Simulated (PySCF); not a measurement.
# Electron correlation in V³⁺ (vanadium, charge +3)

[Ar] 3d2, high-spin 3F determinant. Computed with PySCF 2.14 in aug-cc-pwCVTZ, with no relativity, point nucleus. Frozen: [Ar]; 2 electrons correlated.

With two correlated electrons CCSD is exact within the correlated space (frozen core and kept virtual orbitals).

```tsv
level	correlation energy (mhartree)
CCSD	-5.89
```

Diagnostics: T1 = 0.00078, D1 = 0.0011, largest double amplitude 0.011.

Cost of the coupled-cluster step: 17 s of wall time on 1 thread of Intel(R) Xeon(R) 6975P-C (shared host), for 2 correlated electrons.

Iterations:

```
CC2 = 0
CCSD nocc = (np.int64(2), np.int64(0)), nmo = (118, 118)
frozen orbitals [[0, 1, 2, 3, 4, 5, 6, 7, 8], [0, 1, 2, 3, 4, 5, 6, 7, 8]]
max_cycle = 100
direct = 0
conv_tol = 1e-08
conv_tol_normt = 1e-06
diis_space = 8
diis_start_cycle = 0
Init t2, MP2 energy = -0.00491382201075701
Init E_corr(UCCSD) = -0.00491382201094705
cycle = 1  E_corr(UCCSD) = -0.00569569127705417  dE = -0.000781869266  norm(t1,t2) = 0.00538082
cycle = 2  E_corr(UCCSD) = -0.00584506239167242  dE = -0.000149371115  norm(t1,t2) = 0.00130118
cycle = 3  E_corr(UCCSD) = -0.00588811967197812  dE = -4.30572803e-05  norm(t1,t2) = 0.000357187
cycle = 4  E_corr(UCCSD) = -0.00588658688177838  dE = 1.5327902e-06  norm(t1,t2) = 2.93854e-05
cycle = 5  E_corr(UCCSD) = -0.00588662799575095  dE = -4.11139726e-08  norm(t1,t2) = 2.20077e-06
cycle = 6  E_corr(UCCSD) = -0.00588662524694802  dE = 2.74880293e-09  norm(t1,t2) = 3.05211e-07
UCCSD converged
E(UCCSD) = -941.1519740840819  E_corr = -0.005886625246948022
```
